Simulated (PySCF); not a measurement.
**Run times: darmstadtium in even-tempered 17s14p7d4f4g**

Measured wall times of calculations with PySCF 2.14 in an even-tempered Gaussian basis (17 s from 14 bohr⁻², ratio 2.5; 14 p from 19 bohr⁻², ratio 2.5; 7 d from 33 bohr⁻², ratio 2.5; 4 f from 89 bohr⁻², ratio 2.7; 4 g from 130 bohr⁻², ratio 2.7), with scalar relativity by spin-free X2C-1e, run from one Python driver. Hardware: 1 thread of Intel(R) Xeon(R) 6975P-C on a shared host, 1.3 GiB allowed. The two-electron integrals over 158 functions were computed once and kept in memory (1.1 CPU seconds with the set-up); the times below exclude them. Kohn-Sham runs start from converged Hartree-Fock orbitals.

Launch command (the driver calls PySCF for each step listed in the task file):

```bash
OMP_NUM_THREADS=1 python atomrun3.py TASK.json OUT
```

| species | step | iterations | wall time (s) |
| --- | --- | --- | --- |
| Ds⁷⁴⁺ [Kr] | UHF with spin-orbit constants | 1 | 15 |
| Ds⁷⁴⁺ [Kr] | LDA | 5 | 1 |
| Ds⁷⁴⁺ [Kr] | PBE | 4 | 1.1 |
| Ds⁷⁴⁺ [Kr] | PBE0 | 3 | 2.4 |
| Ds⁷⁴⁺ [Kr] | r2SCAN | 4 | 2.3 |
| Ds⁷⁴⁺ [Kr] | PW91 | 4 | 1.3 |
| Ds⁷⁴⁺ [Kr] | BHandHLYP | 4 | 3 |
| Ds⁷⁴⁺ [Kr] | MP2 (26 electrons) |  | 3.1 |
| Ds⁷⁵⁺ [Ar] 3d10 4s2 4p5 | UHF with spin-orbit constants | 4 | 17 |
| Ds⁷⁵⁺ [Ar] 3d10 4s2 4p5 | LDA | 5 | 1.1 |
| Ds⁷⁵⁺ [Ar] 3d10 4s2 4p5 | PBE | 4 | 1.2 |
| Ds⁷⁵⁺ [Ar] 3d10 4s2 4p5 | PBE0 | 4 | 2.9 |
| Ds⁷⁵⁺ [Ar] 3d10 4s2 4p5 | r2SCAN | 4 | 3.1 |
| Ds⁷⁵⁺ [Ar] 3d10 4s2 4p5 | PW91 | 4 | 1.2 |
| Ds⁷⁵⁺ [Ar] 3d10 4s2 4p5 | MP2 (25 electrons) |  | 3.1 |

(1) Roughly how long does BHandHLYP take for Ds⁷⁵⁺ [Ar] 3d10 4s2 4p5 here?

Peak memory of the process: 1.5 GiB. Times on a shared host vary from run to run.

Results:

(1) About 3.4 s.
